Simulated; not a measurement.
## Which isomer of CH2ClF2Si gives these data?

These gas-phase data were calculated for one isomer of CH2ClF2Si at r2SCAN-D4/def2-SVP (harmonic, unscaled wavenumbers; equilibrium rotational constants with average atomic masses):

* rotational constants: 3.748, 2.369, 2.331 GHz
* all wavenumbers above 1500 cm⁻¹: 3261, 3148
* dipole moment: 2.38 D (PBE0/def2-TZVPD)

Candidates:

(1) `[CH2][Si](F)(F)Cl`, a doublet
(2) `F[SiH](F)[CH]Cl`, a doublet

Question: Which candidate do the data belong to?

Answer: Candidate (1). No mode falls between 2000 and 2380 cm⁻¹, where the Si–H stretch of (2) would stand.

The same quantities for all candidates:

```
     rotational constants (GHz)  wavenumbers above 1500 cm⁻¹  dipole (D)  E above the lowest, r2SCAN-D4/def2-SVP (kcal/mol)
(1)         3.748, 2.369, 2.331                   3261, 3148        2.38                                                0.0
(2)         6.486, 1.593, 1.358                   3191, 2314        1.56                                               37.7
```

Harmonic stretches to hydrogen usually lie a few per cent above observed fundamentals. Each candidate is one conformer. Open shells are spin-unrestricted. Programs: an electronic-structure code.

Cost: 6 timed runs behind this (inputs of 7 atoms) took 6 to 63 s of wall time each (median 31 s), on 2 threads of Intel Xeon 6975P-C (Granite Rapids). Launch command: `dft run input.yaml --threads 2 --pin off --max-ram 4350MiB --events-out events.jsonl --progress --plain --runs-dir runs`. The hosts were shared, so the times are rough. The program was a development build.
